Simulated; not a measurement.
Consider the ligand exchange at a Ga–C bond: `[F][GeH2][CH2][GaH2]` + PH₃ → `[PH2][GaH2]` + `[CH3][GeH2][F]`.

Computed with an electronic-structure code on PBE0-D4/def2-TZVP structures; ΔE is electronic, products minus reactants. CBS: MP2 limit from def2 TZ/QZ plus the TZ coupled-cluster correction, frozen cores. This one scheme is used for every species. Functionals use def2-TZVPP. For Ga, Ge outer-core shells are correlated without core-valence functions, which leaves a few kJ/mol of doubt a bond. Scalar relativity is left out up to krypton. One conformer a species, not always the lowest. Close contacts that the SMILES don't draw, and that count in the energies: Ga···F 2.25 Å in `[F][GeH2][CH2][GaH2]`.

```tsv
level	ΔE (kJ/mol)	difference from CCSD(T)/CBS
LDA (SPW92)	-22.4	1.6
BLYP-D4	-33.0	-9.0
CAM-B3LYP-D4	-27.4	-3.4
PBE	-37.5	-13.5
r2SCAN	-29.9	-5.9
PBE0	-36.8	-12.8
LC-ωPBE	-30.0	-6.0
CCSD(T)/def2-SVP	-13.9	10.1
MP2/def2-TZVPP	-20.1	3.9
CCSD/CBS(def2)	-26.6	-2.6
CCSD(T)/CBS	-24.0	0
```

Largest T1 diagnostic among the species: 0.014.

Leaving LDA and LC-ωPBE aside and taking each functional with its dispersion term where it has one, the values, not all of them listed here, spread over 13.3 kJ/mol, from revPBE-D4 to ωB97M-V. LDA lies +15.1 kJ/mol from PBE without D4. From BLYP to BHLYP (50 % exact exchange), in def2-TZVPP and without D4, ΔE moves by +4.8 kJ/mol.

CCSD(T)/CBS has its own doubt, a few kJ/mol and more with outer-core shells, so smaller differences from it don't rank the levels.

Wall-clock times of runs on species here (4 to 10 atoms): revPBE-D4/def2-TZVPP single point (4 runs), 0.55 to 2.3 s each; PBE0-D4/def2-TZVPP single point (4 runs), 0.65 to 3.9 s each; B97M-V/def2-TZVPP single point (4 runs), 2.4 to 11 s each; PBE0-D4/def2-TZVP vibrational analysis (4 runs), 8.5 s to 2.8 min each. They ran on 2 to 4 threads of Arm Neoverse N1 or Arm Neoverse V1 (where recorded). Some hosts were shared with other jobs. The program was a development build.
